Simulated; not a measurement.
Pd(dmpe)H2 (C6H18P2Pd), relaxed as a singlet with RKS PBE0-D4/def2-SVP, starting from the GFN2-xTB geometry. Force threshold 0.03 eV/Å.

In the def2 sets Pd takes a core potential; there is no spin–orbit coupling.

Start:

Cartesian coordinates in Å:
```
Pd -1.156 -0.378 -1.581
P -1.315 0.780 0.383
C -0.924 2.493 -0.158
C -2.585 1.103 1.670
C 0.147 0.389 1.466
C 1.386 0.115 0.624
P 0.954 -0.900 -0.875
C 0.707 -2.564 -0.135
C 2.622 -1.093 -1.618
H -0.547 3.104 0.661
H -1.835 2.936 -0.562
H -0.187 2.443 -0.964
H -2.225 1.838 2.388
H -2.828 0.175 2.185
H -3.487 1.474 1.185
H -0.119 -0.503 2.043
H 0.318 1.209 2.172
H 2.160 -0.394 1.208
H 1.804 1.058 0.256
H 1.473 -2.801 0.604
H -0.284 -2.597 0.324
H 0.730 -3.300 -0.939
H 3.329 -1.475 -0.882
H 2.554 -1.787 -2.455
H 2.969 -0.133 -1.995
H -1.067 -0.972 -2.971
H -2.593 -0.222 -2.034
```

```json
{"step": "1", "energy (eV)": "-28549.7733", "largest force component (eV/Å)": "1.176", "SCF passes": "17"}
{"step": "2", "energy (eV)": "-28550.0051", "largest force component (eV/Å)": "0.205", "SCF passes": "20"}
{"step": "3", "energy (eV)": "-28550.0415", "largest force component (eV/Å)": "0.220", "SCF passes": "20"}
{"step": "4", "energy (eV)": "-28550.0800", "largest force component (eV/Å)": "0.192", "SCF passes": "21"}
{"step": "5", "energy (eV)": "-28550.0901", "largest force component (eV/Å)": "0.224", "SCF passes": "20"}
{"step": "6", "energy (eV)": "-28550.1036", "largest force component (eV/Å)": "0.072", "SCF passes": "20"}
{"step": "7", "energy (eV)": "-28550.1055", "largest force component (eV/Å)": "0.094", "SCF passes": "21"}
{"step": "8", "energy (eV)": "-28550.1071", "largest force component (eV/Å)": "0.012", "SCF passes": "21"}
```

Force components are those of the run's own axes.

End:

```xyz
27

Pd   -1.139   -0.374   -1.556
P    -1.231    0.981    0.322
C    -0.861    2.753    0.028
C    -2.664    1.057    1.457
C     0.153    0.453    1.453
C     1.385    0.053    0.646
P     0.915   -1.085   -0.753
C     0.915   -2.735    0.048
C     2.443   -1.131   -1.759
H    -0.764    3.318    0.969
H    -1.671    3.184   -0.578
H     0.068    2.842   -0.553
H    -2.461    1.677    2.344
H    -2.928    0.037    1.774
H    -3.523    1.470    0.909
H    -0.229   -0.413    2.021
H     0.386    1.241    2.189
H     2.161   -0.403    1.285
H     1.841    0.943    0.177
H     1.873   -2.953    0.547
H     0.098   -2.786    0.781
H     0.718   -3.497   -0.720
H     3.328   -1.393   -1.159
H     2.312   -1.870   -2.562
H     2.595   -0.148   -2.229
H    -1.172   -1.223   -2.897
H    -2.548    0.001   -2.185
```

By distances, no bond broke or formed. The bond that changes most is Pd1–H26, from 1.51 to 1.59 Å (atoms count from 1).

No frequencies were taken in this run, so the end may be a saddle point.

Hardware: 6 threads of Intel Xeon on a shared host. Wall time 1.9 min, peak host memory 1.1 GiB.
